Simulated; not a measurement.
Results of a calculation; reference values are marked as such.
Valence configurations of Lr II (all share [Rn]). Code: a radial shooting solver on a logarithmic mesh with Libxc functionals. Model: scalar-relativistic Kohn-Sham, PBE, spin-polarised, spherical densities, point nucleus; open shells are filled with parallel spins first (spin-orbit coupling, left out, can overturn this in heavy ions). Energies are relative to 5f14 7s2; eigenvalues in eV for spin up.

valence           E (eV)  moment (Bohr magnetons)    e(5f)   e(6d)   e(7p)    e(7s)
5f14 7s2           0.000                        0  -19.717       -       -  -11.472
5f14 6d0.5 7s1.5   1.589                        1  -19.116  -7.938       -  -11.515
5f14 6d1 7s1       2.910                        2  -18.520  -7.830       -  -11.516
5f14 7s1 7p1       5.065                        2  -21.587       -  -7.257  -13.101
5f13.5 6d0.5 7s2   6.278                        1  -22.578  -8.924       -  -12.073
5f13.5 7s2 7p0.5   7.718                        1  -24.246       -  -6.923  -12.944
5f14 7p2          10.916                        2  -23.402       -  -8.086        -
5f13 6d1 7s2      13.353                        2  -25.402  -9.773       -  -12.596
5f13 7s2 7p1      17.084                        2  -28.810       -  -7.799  -14.315
5f13 7s1.5 7p1.5  19.949                        3  -29.662       -  -8.354  -15.023

NIST lists [Rn] 5f14 7s2 as the ground configuration; this level of theory agrees among the configurations tried. The energies are those of spherical high-spin densities, not of single terms.

Time and hardware: 10 timed runs behind this took 0.58 to 1.2 s of wall time each (median 0.88 s), on one thread (processor not recorded).
